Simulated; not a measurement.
Consider the atomization: `C[O][Ga]([SH])[O]C` → 2 C• + Ga• + 7 H• + 2 O• + S•.

Program: an electronic-structure code. Geometries: PBE0-D4/def2-TZVP. ΔE: electronic, gas phase. CCSD(T)/CBS adds triple-zeta CCSD(T) − MP2 to the extrapolated MP2 energy (def2 sets, frozen cores). This one scheme is used for every species, atoms too. DFT in def2-TZVPP. No spin–orbit coupling; open shells (•) take unrestricted orbitals. Spin–orbit coupling would lower the free atoms: a little for C, O, S; clearly for Ga. For Ga outer-core shells are correlated without core-valence functions, so the limit isn't a true one: a few kJ/mol of doubt a bond, and 10 to 20 or more in all where bonds break to atoms. Scalar relativity is left out up to krypton. Each species was taken in one conformer, which may not be the lowest.

Task: What is ΔE at CCSD(T)/CBS? (Best estimate.)

Result: Computed: +4687.8 kJ/mol.

Task: What do these levels give: PBE, HF/def2-TZVPP, CCSD/def2-TZVPP, SCS-MP2/def2-QZVPP, HF/CBS(def2), MP2/CBS(def2)? (Estimate.)

Result: the program gave: PBE 4729.7, HF/def2-TZVPP 3313.0, CCSD/def2-TZVPP 4496.1, SCS-MP2/def2-QZVPP 4707.7, HF/CBS(def2) 3319.5, MP2/CBS(def2) 4780.6 kJ/mol.

Largest T1 diagnostic among the species: 0.014.

In def2-TZVPP, CCSD(T) changes the Hartree–Fock value by +1260.3 kJ/mol (the triples alone add +77.1 kJ/mol) and MP2 changes it by +1353.0 kJ/mol; breaking electron pairs costs correlation energy, which Hartree–Fock lacks. From PBE to PBE0 (25 % exact exchange), in def2-TZVPP and without D4, ΔE moves by −93.9 kJ/mol: exact exchange takes away binding that semilocal exchange gives to molecules. The D4 term adds +45.6 kJ/mol with B3LYP and +24.3 kJ/mol with PBE0; it sums over pairs of atoms, weighted by their polarisabilities, and B3LYP, whose exchange is more repulsive, gets the larger term.

B3LYP here is the variant with VWN-RPA as its local correlation; programs differ in this.

For atomizations the MP2-based limit and the directly extrapolated one differ by several kJ/mol either way, and by 10 to 25 for some Ge, Se and Sn compounds, so smaller differences from it don't rank the levels.

Wall-clock times of runs on species here (13 atoms): PBE0-D4/def2-TZVPP single point, 2.7 s; MP2/def2-QZVPP single point, 5.5 s; CCSD(T)/def2-TZVPP single point, 6 s; PBE0-D4/def2-TZVP relaxation, 92 s. They ran on one NVIDIA H100 GPU, with 2 threads of AMD EPYC 7R13. The hosts and some GPUs were shared, so the times are rough. The program was a development build.
